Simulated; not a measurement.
All-electron atom: Mc in [Rn] 5f14 6d10 7s2 7p3 (a chosen configuration; the ground configuration is not known). Calculated with a radial shooting solver on a logarithmic mesh with Libxc functionals: scalar-relativistic Kohn-Sham, PBE, spin-polarised, spherical densities, point nucleus; open shells are filled with parallel spins first (spin-orbit coupling, left out, can overturn this in heavy ions); hard spherical wall at 2.5 bohr.

Unscreened Slater integrals over Kohn-Sham orbitals (cm^-1). They are taken over the spin-up orbitals. Empty in this configuration: 6f.

\begin{tabular}{lr}
integral & value \\ \hline
F0(7p,7p) & 123640 \\
F2(7p,7p) & 67105 \\
F0(7p,7s) & 124620 \\
G1(7p,7s) & 69252 \\
F0(7p,6d) & 131690 \\
F2(7p,6d) & 65581 \\
G1(7p,6d) & 26822 \\
G3(7p,6d) & 26960 \\
F0(7p,6p) & 140810 \\
F2(7p,6p) & 60764 \\
G0(7p,6p) & 12965 \\
G2(7p,6p) & 20025 \\
F0(7p,6f) & 124510 \\
F2(7p,6f) & 68113 \\
G2(7p,6f) & 46156 \\
G4(7p,6f) & 37853 \\
F0(7s,7s) & 126640 \\
F0(7s,6d) & 133930 \\
G2(7s,6d) & 50807 \\
F0(7s,6p) & 141940 \\
G1(7s,6p) & 25906 \\
F0(7s,6f) & 126710 \\
G3(7s,6f) & 58867 \\
F0(6d,6d) & 146030 \\
F2(6d,6d) & 82730 \\
F4(6d,6d) & 57496 \\
F0(6d,6p) & 158860 \\
F2(6d,6p) & 83472 \\
G1(6d,6p) & 96487 \\
G3(6d,6p) & 61835 \\
F0(6d,6f) & 134380 \\
F2(6d,6f) & 74117 \\
F4(6d,6f) & 50862 \\
G1(6d,6f) & 83561 \\
G3(6d,6f) & 55732 \\
G5(6d,6f) & 41555 \\
F0(6p,6p) & 179740 \\
F2(6p,6p) & 98828 \\
F0(6p,6f) & 142130 \\
F2(6p,6f) & 65329 \\
G2(6p,6f) & 41338 \\
G4(6p,6f) & 29736 \\
F0(6f,6f) & 127000 \\
F2(6f,6f) & 75348 \\
F4(6f,6f) & 54501 \\
F6(6f,6f) & 42430 \\
\end{tabular}

Derived for the open shells (J is the average intra-shell exchange parameter used in DFT+U). 7p: J = F2/5 = 13420 cm^-1.

Run time: the run behind this needed 0.39 s on one thread (processor not recorded).
